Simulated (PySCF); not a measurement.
A GIAO shielding run with PySCF 2.14.0 with density-fitted response routines (density fitting, non-relativistic, gas phase) on 2-ethylanisole (CCc1ccccc1OC, C$_{9}$H$_{12}$O):

```
$ OMP_NUM_THREADS=1 python probes_run.py task.json out

{"job": {"kind": "nmr", "xc": "PBE0", "basis": "pcSseg-1"}, "charge": 0, "multiplicity": 1}
C      2.648674    -0.199237     0.337049
C      1.755927     0.024626    -0.883995
C      0.415275     0.562272    -0.473303
C      0.162865     1.922200    -0.472441
C     -1.063022     2.428397    -0.071822
C     -2.055406     1.557881     0.332320
C     -1.826825     0.190951     0.345117
C     -0.594631    -0.314853    -0.048210
O     -0.274548    -1.644241    -0.060646
C     -1.247563    -2.579045     0.329186
H      2.194184    -0.929069     1.001638
H      2.783275     0.731580     0.884102
H      3.625051    -0.568009     0.031314
H      2.238018     0.731278    -1.562144
H      1.620246    -0.924249    -1.404471
H      0.942594     2.596799    -0.796261
H     -1.239042     3.493486    -0.078882
H     -3.018692     1.936152     0.641744
H     -2.618459    -0.468481     0.665857
H     -2.126611    -2.546124    -0.323552
H     -1.560956    -2.428296     1.367926
H     -0.770764    -3.554632     0.238624
```

Hardware: 1 thread of an Arm Neoverse V1, shared host. The job also computes population analyses, field gradients, ring-centre shieldings.

Question: How large is the calculation?

Answer: 74 electrons, 230 basis functions and 1184 auxiliary functions.

Question: How long does it take, and how much memory does it need?

Answer: 57 s of wall time, with 14 SCF cycles and 4 response iterations; peak memory 1.1 GiB. Times on a shared host scatter by some tens of per cent.
